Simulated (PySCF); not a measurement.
## Computed properties of Al2(mu-H)2(Cl)4 (Al2Cl4H2), SMILES [Cl][AlH][Cl].[Cl][AlH][Cl] (of the two monomers; the molecule is their bridged dimer), neutral, multiplicity 1

Al2(mu-H)2(Cl)4 (Al₂Cl₄H₂), SMILES [AlH]([Cl])[Cl].[AlH]([Cl])[Cl] (of the two monomers; the molecule is their bridged dimer), neutral, multiplicity 1. Geometry optimised at PBE0-D3(BJ)/def2-SVP. The isomer is the one that the SMILES or the coordinates give; other isomers of the formula were not compared. Other conformers were not sampled. All values are computed for the isolated molecule unless a solvent is named; none is compared with measurement here.

**Structure.** The optimised structure has D2h symmetry. All 18 harmonic modes at PBE0-D3(BJ)/def2-SVP (PySCF) are real, so it is a minimum.

**Vibrations.** The strongest infrared lines (harmonic, unscaled, degenerate partners summed) lie at 1516 cm⁻¹ (1256 km/mol, H 97 %), 856 cm⁻¹ (349 km/mol, H 90 %, Al 9 %), 1385 cm⁻¹ (239 km/mol, H 95 %). The softest mode is at 42 cm⁻¹ and the zero-point energy is 15.3 kcal/mol.

**Electronic structure.** ωB97X/def2-TZVP (PySCF) places the frontier levels at -11.90 and 0.40 eV, a gap of 12.30 eV, and gives a dipole moment of 0.00 D and a mean polarisability of 92.2 bohr³.

**Excitations.** TDDFT-M06-2X/def2-SVPD (PySCF) has S1 at 6.76 eV (183 nm, f = 0.000, dark); the most intense of the 10 singlets computed lies at 7.90 eV (f = 0.18). T1 (TDA) is at 6.43 eV. No vertical singlet excitation falls in the visible range (under 3.1 eV).

**NMR.** GIAO shifts at PBE0/pcSseg-1 (PySCF) (non-relativistic, atoms alike by connectivity averaged): ¹H at 4.8 ppm against TMS. Without spin–orbit terms, shifts of atoms bonded to Cl or Br come out too high.
